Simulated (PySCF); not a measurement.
Atom-mapped SMILES (the numbers label the heavy atoms): `[Br:1][Al-:2]([Br:3])([Br:4])[Br:5]`.

Geometry: PBE0-D3(BJ)/def2-SVP; GIAO absolute shieldings from PySCF 2.14, gas phase, non-relativistic, averaged over equivalent atoms.

At PBE0/pcSseg-1 (188 basis functions, 28 s wall time on 1 thread of an Arm Neoverse V1, shared host):
```json
{"atoms": "Br1/Br3/Br4/Br5", "σ (ppm)": "2590.6"}
{"atoms": "Al2", "σ (ppm)": "432.5"}
```

Q: Estimate the result of repeating the calculation with KT2/pcSseg-2.

A: 
| atoms | σ at KT2/pcSseg-2 | change |
| --- | --- | --- |
| Br1/Br3/Br4/Br5 | 2513.7 | -76.9 |
| Al2 | 427.5 | -5.0 |

The largest change is at Br1/Br3/Br4/Br5 (bromine bonded to Al). Cost: 295 basis functions, 74 s wall time on 1 thread of an Arm Neoverse V1, shared host.

Relativistic effects, spin–orbit coupling among them, are left out; they matter for Br and for the light atoms bonded to it.
